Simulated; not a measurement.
Gas-phase electronic energies from the program, PBE0-D4/def2-TZVP geometries. CCSD(T)/CBS is the MP2 limit (def2-TZVPP, def2-QZVPP) plus CCSD(T) − MP2 in def2-TZVPP, frozen cores. Functionals use def2-TZVPP. For Ga outer-core shells are correlated without core-valence functions, which leaves a few kJ/mol of doubt a bond. Scalar relativity is left out up to krypton. Each species was taken in one conformer, which may not be the lowest.

Consider the redistribution: `FB(F)O[SiH3]` + `N#[C][Ga]([Cl])[Cl]` → `N#CB(F)F` + `[SiH3][O][Ga]([Cl])[Cl]`.

`FB(F)O[SiH3]`:

```xyz
8

F     0.008   -2.075    1.814
B    -0.296   -1.287    0.800
F    -1.309   -1.651    0.023
O     0.401   -0.166    0.578
Si    0.310    1.035   -0.566
H    -1.016    1.693   -0.491
H     1.386    1.997   -0.245
H     0.517    0.454   -1.914
```

`N#[C][Ga]([Cl])[Cl]`:

```xyz
5

N     1.593    1.201    1.491
C     0.857    0.646    0.801
Ga   -0.371   -0.280   -0.347
Cl   -2.443   -0.119   -0.008
Cl    0.364   -1.448   -1.937
```

`N#CB(F)F`:

Cartesian coordinates in Å:
```
N -1.744 -1.131 0.342
C -0.792 -0.514 0.155
B 0.486 0.315 -0.095
F 1.318 0.541 0.885
F 0.732 0.789 -1.287
```

`[SiH3][O][Ga]([Cl])[Cl]`:

Z-matrix (Å, degrees):
```
Si
O 1 1.642
H 1 1.484 2 108.5
H 1 1.488 2 111.0 3 -120.2
H 1 1.486 2 109.4 3 119.4
Ga 2 1.753 1 139.3 3 134.2
Cl 6 2.109 2 118.7 1 -179.9
Cl 6 2.116 2 120.4 1 0.1
```

```csv
level,ΔE (kJ/mol)
LDA (SPW92),65.7
RPA@PBE/def2-TZVPP,64.5
```

(1) What does CCSD(T)/CBS give? (Estimate.)

Largest T1 diagnostic among the species: 0.014.

Answers

(1) The calculation gave: +65.5 kJ/mol. The listed levels differ from it by 0.2, -1.0 kJ/mol.

From BLYP to BHLYP (50 % exact exchange), in def2-TZVPP and without D4, ΔE moves by +11.3 kJ/mol. Leaving LDA and LC-ωPBE aside and taking each functional with its dispersion term where it has one, the values, not all of them listed here, spread over 10.8 kJ/mol, from BLYP-D4 to BHLYP-D4. LDA lies +4.4 kJ/mol from PBE without D4. In def2-TZVPP, CCSD(T) changes the Hartree–Fock value by −10.8 kJ/mol (the triples alone add −2.1 kJ/mol) and MP2 changes it by −13.0 kJ/mol.

CCSD(T)/CBS has its own doubt, a few kJ/mol and more with outer-core shells, so smaller differences from it don't rank the levels.

Wall times of runs on species here (5 to 8 atoms): BLYP-D4/def2-TZVPP single point (4 runs), 0.8 to 2.6 s each on 2 to 4 threads; PBE0-D4/def2-TZVPP single point (4 runs), 0.8 to 4.5 s each on 2 to 4 threads; LC-wPBE/def2-TZVPP single point, 3.4 s on 4 threads; MP2/def2-QZVPP single point (4 runs), 5.5 to 26 s each on 2 to 4 threads; CCSD(T)/def2-TZVPP single point (4 runs), 13 s to 3.6 min each on 2 to 4 threads; PBE0-D4/def2-TZVP vibrational analysis (4 runs), 36 s to 2.7 min each on 2 to 4 threads. The processor was Arm Neoverse V1 (where recorded). Some hosts were shared, so the times are rough. The program was a development build.
